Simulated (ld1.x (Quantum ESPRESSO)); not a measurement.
**Building the TM potential for Pt (LDA (PZ), fully relativistic).**

ld1.x (Quantum ESPRESSO) 7.5 was run on this input:

```
&input
   title='Pt', zed=78., rel=2, dft='PZ', iswitch=3,
   config='[Xe] 4f14 5d8 6s2 6p0', rel_dist='average',
   nld=7, rlderiv=3.00, eminld=-7.0, emaxld=5.0, deld=0.02
 /
 &inputp
   pseudotype=2, tm=.true., lloc=-1, rcloc=1.50,
   nlcc=.true., rcore=0.75,
   file_pseudopw='Pt.UPF', file_wfcaegen='ae.wfc', file_wfcncgen='nc.wfc', file_beta='beta', file_chi='chi'
 /
4
6S  1  0   2.00   0.00  2.55  2.55  0.0
6P  2  1   0.00   0.00  2.75  2.75  0.0
5D  3  2   8.00   0.00  1.50  1.50  0.0
4F  4  3  14.00   0.00  0.95  0.95  0.0
 &test
   configts(1)='4f14 5d8 6s2 6p0'
 /
```

Command:

```bash
ld1.x < Pt.in > Pt.out
```

Output (shortened: banner, matrices, multipoles, cross overlaps and the repeated all-electron block are left out):

```
Program LD1 v.7.5
     --------------------------- All-electron run ----------------------------

     Pt
     dirac relativistic calculation

     atomic number is 78.00
     dft =PZ   lsd =0 sic =0 latt =0  beta=0.20 tr2=1.0E-14
     Exchange-correlation= PZ
                           (   1   1   0   0   0   0   0)
     mesh =1277 r(mesh) =  98.81913 a.u. xmin = -7.00 dx = 0.01250
     1 Ry =  13.60569312 eV, c = 137.03599908

     n l j   nl                  e(Ry)          e(Ha)          e(eV)
     Spin orbit split results
     1 0 0.5 1S 1( 2.00)     -5751.5634     -2875.7817    -78254.0069
     2 0 0.5 2S 1( 2.00)     -1009.8885      -504.9442    -13740.2327
     2 1 0.5 2P 1( 2.00)      -968.1173      -484.0586    -13171.9068
     2 1 1.5 2P 1( 4.00)      -841.1585      -420.5793    -11444.5450
     3 0 0.5 3S 1( 2.00)      -237.3244      -118.6622     -3228.9630
     3 1 0.5 3P 1( 2.00)      -218.5561      -109.2780     -2973.6067
     3 1 1.5 3P 1( 4.00)      -190.6536       -95.3268     -2593.9737
     4 0 0.5 4S 1( 2.00)       -51.1083       -25.5541      -695.3637
     4 1 0.5 4P 1( 2.00)       -43.1516       -21.5758      -587.1074
     4 1 1.5 4P 1( 4.00)       -36.4880       -18.2440      -496.4441
     3 2 1.5 3D 1( 4.00)      -159.3326       -79.6663     -2167.8301
     3 2 2.5 3D 1( 6.00)      -153.3145       -76.6573     -2085.9500
     5 0 0.5 5S 1( 2.00)        -7.6910        -3.8455      -104.6411
     5 1 0.5 5P 1( 2.00)        -5.1376        -2.5688       -69.9007
     5 1 1.5 5P 1( 4.00)        -4.0193        -2.0097       -54.6855
     4 2 1.5 4D 1( 4.00)       -23.4409       -11.7204      -318.9297
     4 2 2.5 4D 1( 6.00)       -22.2018       -11.1009      -302.0714
     4 3 2.5 4F 1( 6.00)        -5.5147        -2.7573       -75.0307
     4 3 3.5 4F 1( 8.00)        -5.2604        -2.6302       -71.5718
     5 2 1.5 5D 1( 3.20)        -0.6715        -0.3357        -9.1356
     5 2 2.5 5D 1( 4.80)        -0.5667        -0.2833        -7.7100
     6 0 0.5 6S 1( 2.00)        -0.4991        -0.2495        -6.7899
     6 1 0.5 6P 1( 0.00)        -0.1330        -0.0665        -1.8099
     6 1 1.5 6P 1( 0.00)        -0.0839        -0.0420        -1.1417
     Averaged results
     1 0     1S 1( 2.00)     -5751.5634     -2875.7817    -78254.0069
     2 0     2S 1( 2.00)     -1009.8885      -504.9442    -13740.2327
     2 1     2P 1( 6.00)      -883.4781      -441.7391    -12020.3322
     3 0     3S 1( 2.00)      -237.3244      -118.6622     -3228.9630
     3 1     3P 1( 6.00)      -199.9544       -99.9772     -2720.5181
     4 0     4S 1( 2.00)       -51.1083       -25.5541      -695.3637
     4 1     4P 1( 6.00)       -38.7092       -19.3546      -526.6652
     3 2     3D 1(10.00)      -155.7217       -77.8609     -2118.7021
     5 0     5S 1( 2.00)        -7.6910        -3.8455      -104.6411
     5 1     5P 1( 6.00)        -4.3921        -2.1960       -59.7572
     4 2     4D 1(10.00)       -22.6975       -11.3487      -308.8147
     4 3     4F 1(14.00)        -5.3694        -2.6847       -73.0542
     5 2     5D 1( 8.00)        -0.6086        -0.3043        -8.2803
     6 0     6S 1( 2.00)        -0.4991        -0.2495        -6.7899
     6 1     6P 1( 0.00)        -0.1003        -0.0501        -1.3644

     final scf error:  6.2E-15 reached in  28 iterations

     Etot =  -36872.808082 Ry,  -18436.404041 Ha, -501680.111348 eV

     Ekin =   42192.707945 Ry,   21096.353973 Ha,  574061.036334 eV
     Encl =  -92732.558812 Ry,  -46366.279406 Ha,-1261690.737712 eV
     Eh   =   14360.339470 Ry,    7180.169735 Ha,  195382.371977 eV
     Exc  =    -693.296686 Ry,    -346.648343 Ha,   -9432.781948 eV

     normalization and overlap integrals

     s(1S/1S) =  1.000000  <r> =   0.0172  <r2> =    0.0004  r(max) =   0.0106
     s(2S/2S) =  1.000000  <r> =   0.0717  <r2> =    0.0061  r(max) =   0.0612
     s(2P/2P) =  1.000000  <r> =   0.0591  <r2> =    0.0044  r(max) =   0.0459
     s(2P/2P) =  1.000000  <r> =   0.0675  <r2> =    0.0055  r(max) =   0.0526
     s(3S/3S) =  1.000000  <r> =   0.1867  <r2> =    0.0400  r(max) =   0.1726
     s(3P/3P) =  1.000000  <r> =   0.1769  <r2> =    0.0365  r(max) =   0.1622
     s(3P/3P) =  1.000000  <r> =   0.1924  <r2> =    0.0430  r(max) =   0.1770
     s(4S/4S) =  1.000000  <r> =   0.4152  <r2> =    0.1948  r(max) =   0.3890
     s(4P/4P) =  1.000000  <r> =   0.4180  <r2> =    0.1991  r(max) =   0.3890
     s(4P/4P) =  1.000000  <r> =   0.4522  <r2> =    0.2326  r(max) =   0.4193
     s(3D/3D) =  1.000000  <r> =   0.1676  <r2> =    0.0330  r(max) =   0.1378
     s(3D/3D) =  1.000000  <r> =   0.1724  <r2> =    0.0348  r(max) =   0.1413
     s(5S/5S) =  1.000000  <r> =   0.9508  <r2> =    1.0151  r(max) =   0.8657
     s(5P/5P) =  1.000000  <r> =   1.0305  <r2> =    1.2015  r(max) =   0.9215
     s(5P/5P) =  1.000000  <r> =   1.1302  <r2> =    1.4474  r(max) =   1.0058
     s(4D/4D) =  1.000000  <r> =   0.4619  <r2> =    0.2470  r(max) =   0.4141
     s(4D/4D) =  1.000000  <r> =   0.4732  <r2> =    0.2591  r(max) =   0.4246
     s(4F/4F) =  1.000000  <r> =   0.5124  <r2> =    0.3199  r(max) =   0.3842
     s(4F/4F) =  1.000000  <r> =   0.5197  <r2> =    0.3292  r(max) =   0.3890
     s(5D/5D) =  1.000000  <r> =   1.5953  <r2> =    3.0484  r(max) =   1.2285
     s(5D/5D) =  1.000000  <r> =   1.6720  <r2> =    3.3684  r(max) =   1.2754
     s(6S/6S) =  1.000000  <r> =   2.8091  <r2> =    9.0462  r(max) =   2.3240
     s(6P/6P) =  1.000000  <r> =   3.9654  <r2> =   18.6314  r(max) =   3.0596
     s(6P/6P) =  1.000000  <r> =   4.6077  <r2> =   25.3309  r(max) =   3.5106

     ------------------------ End of All-electron run ------------------------

     --------------------- Generating NC pseudopotential ---------------------

      Generating local potential from pseudized AE potential:
      Matching radius rcloc =   1.5000

      Local pseudo, rcloc= 1.482 Estimated cut-off energy=    11.55 Ry

      Computing core charge for nlcc:

       r > 0.75 : true rho core
       r < 0.75 : rho core = a sin(br)/r    a=  28.30  b=   3.13

      Integrated core pseudo-charge :  14.42

     Fully relativistic calculation: |psi|^2

     Wfc 6S LC norm =  0.99993720 SC norm =  0.00006099 missing  0.00000181

     Wfc 6P LC norm =  0.99997073 SC norm =  0.00002915 missing  0.00000012

     Wfc 6P LC norm =  0.99997895 SC norm =  0.00001803 missing  0.00000302

     Wfc 5D LC norm =  0.99979075 SC norm =  0.00020922 missing  0.00000003

     Wfc 5D LC norm =  0.99980791 SC norm =  0.00019122 missing  0.00000087

     Wfc 4F LC norm =  0.99873206 SC norm =  0.00126794 missing  0.00000000

     Wfc 4F LC norm =  0.99875850 SC norm =  0.00124150 missing  0.00000000

      Wfc   6S  rcut= 2.568  Using Troullier-Martins method

      Wfc   6P  rcut= 2.768  Using Troullier-Martins method

      Wfc   6P  rcut= 2.768  Using Troullier-Martins method

      Wfc   5D  rcut= 1.482  Using Troullier-Martins method

      Wfc   5D  rcut= 1.482  Using Troullier-Martins method

      Wfc   4F  rcut= 0.945  Using Troullier-Martins method

      Wfc   4F  rcut= 0.945  Using Troullier-Martins method

     ------------------- End of pseudopotential generation -------------------

     Computing logarithmic derivative in   3.00285

       Warning: n=4, l=3 expected 0 nodes, found 1
       Setting wfc to zero for this iteration
       (This warning will only be printed once per wavefunction)

     Computing logarithmic derivative in   3.00285
     Computing the partial wave expansion
     R is outside the sphere for l=    0 j= 0.50
     R is outside the sphere for l=    1 j= 0.50
     R is outside the sphere for l=    1 j= 1.50
     R is outside the sphere for l=    2 j= 1.50
     R is outside the sphere for l=    2 j= 2.50
     R is outside the sphere for l=    3 j= 2.50
     R is outside the sphere for l=    3 j= 3.50

     ---------------------- Testing the pseudopotential ----------------------

     Pt
     dirac relativistic calculation

     atomic number is 78.00   valence charge is 24.00
     dft =PZ   lsd =0 sic =0 latt =0  beta=0.20 tr2=1.0E-14
     mesh =1277 r(mesh) =  98.81913 xmin = -7.00 dx = 0.01250

     n l  j  nl             e AE (Ry)       e PS (Ry)    De AE-PS (Ry)
     4 3 2.5 4F   1( 6.00)       -5.51465       -5.51463       -0.00002
     4 3 3.5 4F   1( 8.00)       -5.26043       -5.26052        0.00009
     3 2 1.5 5D   1( 3.20)       -0.67146       -0.67142       -0.00003
     3 2 2.5 5D   1( 4.80)       -0.56668       -0.56670        0.00002
     1 0 0.5 6S   1( 2.00)       -0.49905       -0.49905        0.00000
     2 1 0.5 6P   1( 0.00)       -0.13302       -0.13302       -0.00000
     2 1 1.5 6P   1( 0.00)       -0.08392       -0.08392        0.00000

     eps = 1.5E-16  iter = 20

     Etot =  -36872.808082 Ry,  -18436.404041 Ha, -501680.111348 eV
     Etotps =  -652.506482 Ry,    -326.253241 Ha,   -8877.802950 eV

     Ekin =     995.459294 Ry,     497.729647 Ha,   13543.913673 eV
     Encl =   -1365.296381 Ry,    -682.648191 Ha,  -18575.803587 eV
     Ehrt =     553.774770 Ry,     276.887385 Ha,    7534.489580 eV
     Ecxc =     -96.892492 Ry,     -48.446246 Ha,   -1318.289513 eV
     (Ecc =     -27.873196 Ry,     -13.936598 Ha,    -379.234149 eV)
     Epseu=    -739.551672 Ry,    -369.775836 Ha,  -10062.113103 eV

     ---------------------- End of pseudopotential test ----------------------
```

Note: ghost states, extra bound levels that the all-electron valence spectrum of the same l lacks: s at -138.0 eV, p3/2 at -51.7 eV, p1/2 at -40.4 eV. A true bound ghost makes a file unfit for plane-wave use.

Generation and configuration tests took about 2.5 s on one core of a shared server CPU.
